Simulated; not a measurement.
The multiplicity was assumed; other spin states weren't computed. def2 core potentials replace the inner electrons of Mo. The geometry has Oh symmetry (within 0.05 Å) and had no frequency check at the DFT level, so a distortion to lower symmetry isn't ruled out.

B3LYP has the VWN-RPA correlation part, as in Gaussian. 

Cartesian coordinates (Å):
```xyz
20

Mo     1.8750    -0.0032    -0.0011
Mo     0.0032     1.8750     0.0000
Mo     0.0011     0.0000     1.8750
Mo    -1.8750     0.0032     0.0011
Mo    -0.0032    -1.8750     0.0000
Mo    -0.0011     0.0000    -1.8750
Br     1.8689     1.8615     1.8635
Br     1.8667     1.8614    -1.8658
Br     1.8626    -1.8678     1.8635
Br     1.8604    -1.8678    -1.8657
Br    -1.8603     1.8678     1.8657
Br    -1.8626     1.8678    -1.8636
Br    -1.8667    -1.8615     1.8658
Br    -1.8689    -1.8615    -1.8635
Br     4.4806    -0.0076    -0.0027
Br     0.0076     4.4807    -0.0001
Br     0.0026     0.0001     4.4807
Br    -4.4806     0.0076     0.0027
Br    -0.0076    -4.4807     0.0001
Br    -0.0027    -0.0001    -4.4807
```
Charge -2, spin multiplicity 1.

**Question.** Predict the HOMO and total energy from B3LYP-D3(BJ)/def2-SVPD // PBE-D3(BJ)/def2-SVP run with an electronic-structure code.

**Answer.** 
```
Property              Value
------------  -------------
HOMO               -1.40 eV
total energy  -991718.37 eV
```
